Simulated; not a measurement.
An input meant for Ge18NH28, a doped nanocrystal cut from the lattice of germanium (N on a surface site) (charge 0, doublet; with a point charge).

```yaml
crystal:
  periodic: [false, false, false]
  atoms:
    - {symbol: Ge, position_ang: [-3.577322, -0.383637, -2.380599]}
    - {symbol: Ge, position_ang: [-0.683238, -0.350347, -5.217728]}
    - {symbol: Ge, position_ang: [-0.395538, -3.319232, -2.453271]}
    - {symbol: Ge, position_ang: [-0.617001, -0.479447, 0.524049]}
    - {symbol: Ge, position_ang: [2.392930, -0.891421, -2.079786]}
    - {symbol: Ge, position_ang: [-0.777434, -0.912733, 5.748040]}
    - {symbol: Ge, position_ang: [2.402334, -0.433214, 3.112857]}
    - {symbol: N, position_ang: [-0.669955, 1.846159, -2.138946]}
    - {symbol: Ge, position_ang: [1.834568, 2.168486, 0.205788]}
    - {symbol: Ge, position_ang: [-0.639266, 2.309096, 3.245874]}
    - {symbol: Ge, position_ang: [-2.050484, -1.671383, -3.839928]}
    - {symbol: Ge, position_ang: [-2.006625, 0.878453, -0.848983]}
    - {symbol: Ge, position_ang: [-2.013154, 0.595460, 4.615389]}
    - {symbol: Ge, position_ang: [1.589368, 0.241620, -4.270973]}
    - {symbol: Ge, position_ang: [0.851183, -1.817830, -0.796058]}
    - {symbol: Ge, position_ang: [0.859496, 0.776688, 1.829792]}
    - {symbol: Ge, position_ang: [3.569172, 0.976968, -0.859526]}
    - {symbol: Ge, position_ang: [0.789944, -1.939708, 4.287956]}
    - {symbol: Ge, position_ang: [0.106656, 3.047119, -1.585193]}
    - {symbol: H, position_ang: [-4.252991, 0.552708, -3.318181]}
    - {symbol: H, position_ang: [-4.421372, -1.320201, -1.458227]}
    - {symbol: H, position_ang: [-1.553003, 1.017581, -5.313309]}
    - {symbol: H, position_ang: [-0.392410, -0.896013, -6.430423]}
    - {symbol: H, position_ang: [-1.689980, -3.994869, -1.667253]}
    - {symbol: H, position_ang: [0.243397, -4.100118, -3.407738]}
    - {symbol: H, position_ang: [-1.629431, -1.506327, 1.310247]}
    - {symbol: H, position_ang: [3.365547, -1.691330, -2.639572]}
    - {symbol: H, position_ang: [-1.446426, -1.733348, 6.515222]}
    - {symbol: H, position_ang: [0.216649, -0.087194, 6.734303]}
    - {symbol: H, position_ang: [3.079752, -1.258011, 2.167459]}
    - {symbol: H, position_ang: [3.287317, 0.376971, 4.120947]}
    - {symbol: H, position_ang: [-1.016019, 2.040347, -2.898651]}
    - {symbol: H, position_ang: [2.568050, 3.407194, 0.647161]}
    - {symbol: H, position_ang: [-1.482584, 3.263109, 2.385791]}
    - {symbol: H, position_ang: [0.194870, 2.996896, 4.154966]}
    - {symbol: H, position_ang: [-2.883751, -2.446118, -4.572990]}
    - {symbol: H, position_ang: [-2.757457, 1.720714, -0.242045]}
    - {symbol: H, position_ang: [-2.995829, -0.038462, 3.532352]}
    - {symbol: H, position_ang: [-2.749753, 1.557805, 5.557944]}
    - {symbol: H, position_ang: [2.545761, 0.099605, -5.372123]}
    - {symbol: H, position_ang: [1.483821, -2.973540, -0.089738]}
    - {symbol: H, position_ang: [4.608930, 0.160617, 0.277597]}
    - {symbol: H, position_ang: [4.542242, 1.822607, -1.924527]}
    - {symbol: H, position_ang: [-0.195438, -2.960929, 3.220093]}
    - {symbol: H, position_ang: [1.568008, -3.076068, 5.282419]}
    - {symbol: H, position_ang: [-0.350191, 4.361557, -0.907964]}
    - {symbol: H, position_ang: [1.024551, 3.647973, -2.717326]}
basis:
  gaussian: {orbitals: STO-3G, final_grid: {core_spheres: 8, valence_spheres: 7, degree: 23}, point_charges: [{charge: 1.00, position_ang: [7.458, 0.176, 0.538]}]}
magnetization: {spin_polarized: true, initial_magnetization: 1}
hamiltonian: {xc: {name: wPBEh}}
scf: {lower_state_search: off}
relax: {f_tol: 0.0001, max_steps: 2}
```

```sh
$ dft run in.yaml --threads 11 --pin off --events-out ev --progress --plain --max-ram 174080MiB --backend cuda --devices 0, --max-vram 75GiB
```

Output, abridged:

```
Functional definition: wPBEh
4042 factors; integrals over basis functions are off by at most 1.3e-5 eV
341 factors; integrals over basis functions are off by at most 1.8e-7 eV
mean field evaluation 1: about -1007390.4677 eV, gradient 7.6e1 eV
mean field evaluation 2: about -1005326.7118 eV, gradient 3.6e2 eV
mean field evaluation 4: about -1007413.9272 eV, gradient 3.6e1 eV
mean field evaluation 8: about -1007433.6572 eV, gradient 1.1e0 eV
mean field evaluation 16: about -1007433.5753 eV, gradient 2.7e-3 eV
mean field -1007433.57531556 eV, -37022.5010298434 hartree, gradient 4.4e-6 eV, S^2 0.752301; 0 other end points of the search recorded, 0 dependent functions left out
reference -1007433.57535160 eV, -37022.5010311680 hartree; 306, 305 occupied and 51, 52 virtual orbitals, 4042 factors
relax step   1: F+E_penalty+E_count = -1007433.57531556 eV  Δ(F+E_penalty+E_count) = +0.000e0 eV  max|allowed force component| = 1.468e1 eV/Å  Δτ_max = 0.0000 Å  (22 SCF iters, accepted)
4042 factors; integrals over basis functions are off by at most 2.1e-5 eV
341 factors; integrals over basis functions are off by at most 1.8e-7 eV
mean field evaluation 32: about -1007443.7618 eV, gradient 9.3e-7 eV
mean field -1007443.76177710 eV, -37022.8753754005 hartree, gradient 1.0e-6 eV, S^2 0.752835; 0 other end points of the search recorded, 0 dependent functions left out
reference -1007443.76181219 eV, -37022.8753766901 hartree; 306, 305 occupied and 51, 52 virtual orbitals, 4042 factors
relax step   2: F+E_penalty+E_count = -1007443.76177710 eV  Δ(F+E_penalty+E_count) = -1.019e1 eV  max|allowed force component| = 3.417e0 eV/Å  Δτ_max = 0.1947 Å  (22 SCF iters, accepted)
Error: geometry relaxation did not converge after 2 steps: max|allowed force component| = 3.42e0 eV/Å (threshold 1.0e-4). Raise `relax.max_steps` over both its present limit and 2, loosen `relax.f_tol`, or start from a geometry closer to equilibrium. Where this run's directory can be resumed (`checkpoint.write`), a resume goes on for up to `relax.max_steps` more
```

In this input the relaxation is allowed too few steps for its threshold. The SCF steps converged, but the relaxation ran out of steps.

The run behind this (47 atoms in its input) lasted 38 s of wall time on one NVIDIA H100 GPU, with 11 threads of AMD EPYC 7R13. The host was shared with other jobs. The program was a development build.
